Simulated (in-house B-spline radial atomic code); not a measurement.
Orbital energies and mean radii along the 31-electron series, configuration [Ar] 3d10 4s2 4p1. The effective charge is n√(-2ε), a non-relativistic measure. Computed with a B-spline radial code for spherical atoms: Dirac-Hartree-Fock, average of the configuration, finite nuclei.

| ion | Z | energy of 3p1/2 (Eh) | mean radius of 3p1/2 (bohr) | energy of 3p3/2 (Eh) | mean radius of 3p3/2 (bohr) | energy of 4s1/2 (Eh) | mean radius of 4s1/2 (bohr) | energy of 4p1/2 (Eh) | mean radius of 4p1/2 (bohr) | effective charge of 3p1/2 |
| --- | --- | --- | --- | --- | --- | --- | --- | --- | --- | --- |
| Gd33+ | 64 | -108.37 | 0.22936 | -102.8 | 0.24127 | -52.911 | 0.49072 | -50.358 | 0.48959 | 44.166 |
| Tb34+ | 65 | -113.78 | 0.22443 | -107.76 | 0.23648 | -55.724 | 0.4794 | -53.091 | 0.47786 | 45.254 |
| Dy35+ | 66 | -119.33 | 0.21967 | -112.85 | 0.23187 | -58.613 | 0.46855 | -55.9 | 0.46663 | 46.345 |
| Ho36+ | 67 | -125.03 | 0.21509 | -118.05 | 0.22742 | -61.579 | 0.45814 | -58.785 | 0.45588 | 47.439 |
| Er37+ | 68 | -130.87 | 0.21065 | -123.37 | 0.22314 | -64.624 | 0.44814 | -61.748 | 0.44556 | 48.536 |
| Tm38+ | 69 | -136.87 | 0.20637 | -128.8 | 0.219 | -67.747 | 0.43853 | -64.788 | 0.43566 | 49.636 |
| Yb39+ | 70 | -143.02 | 0.20223 | -134.36 | 0.21501 | -70.95 | 0.42928 | -67.907 | 0.42615 | 50.738 |
| Lu40+ | 71 | -149.33 | 0.19822 | -140.03 | 0.21116 | -74.233 | 0.42037 | -71.105 | 0.417 | 51.845 |
| Hf41+ | 72 | -155.79 | 0.19434 | -145.83 | 0.20743 | -77.597 | 0.41178 | -74.384 | 0.40819 | 52.954 |
| Ta42+ | 73 | -162.41 | 0.19057 | -151.74 | 0.20383 | -81.043 | 0.40349 | -77.743 | 0.3997 | 54.068 |
| W43+ | 74 | -169.18 | 0.18692 | -157.78 | 0.20034 | -84.571 | 0.39549 | -81.184 | 0.39152 | 55.184 |
| Re44+ | 75 | -176.13 | 0.18338 | -163.93 | 0.19696 | -88.183 | 0.38775 | -84.707 | 0.38362 | 56.305 |
| Os45+ | 76 | -183.23 | 0.17994 | -170.21 | 0.19368 | -91.88 | 0.38028 | -88.314 | 0.37599 | 57.43 |
| Ir46+ | 77 | -190.51 | 0.1766 | -176.61 | 0.19051 | -95.662 | 0.37304 | -92.005 | 0.36861 | 58.559 |
| Pt47+ | 78 | -197.95 | 0.17335 | -183.12 | 0.18743 | -99.531 | 0.36604 | -95.782 | 0.36148 | 59.692 |
| Au48+ | 79 | -205.57 | 0.17019 | -189.76 | 0.18445 | -103.49 | 0.35925 | -99.646 | 0.35457 | 60.829 |
| Hg49+ | 80 | -213.36 | 0.16712 | -196.53 | 0.18155 | -107.53 | 0.35266 | -103.6 | 0.34788 | 61.971 |
| Tl50+ | 81 | -221.33 | 0.16412 | -203.41 | 0.17873 | -111.67 | 0.34628 | -107.64 | 0.34139 | 63.118 |
| Pb51+ | 82 | -229.48 | 0.16121 | -210.42 | 0.17599 | -115.89 | 0.34007 | -111.77 | 0.3351 | 64.27 |
| Bi52+ | 83 | -237.81 | 0.15836 | -217.55 | 0.17333 | -120.21 | 0.33405 | -115.99 | 0.329 | 65.426 |
| Po53+ | 84 | -246.33 | 0.15559 | -224.8 | 0.17075 | -124.62 | 0.3282 | -120.3 | 0.32307 | 66.588 |
| At54+ | 85 | -255.05 | 0.15288 | -232.18 | 0.16823 | -129.13 | 0.3225 | -124.7 | 0.3173 | 67.756 |

Q: How does the screening of 3p1/2 change?

A: Z less the effective charge goes from 19.83 at Z = 64 to 17.24 at Z = 85; as the effective charge is taken from the energy by the non-relativistic formula, relativistic binding enters this too.

Run times: 22 timed runs behind this needed 0.38 to 1.2 s of wall time each (median 0.66 s), on one thread (processor not recorded).
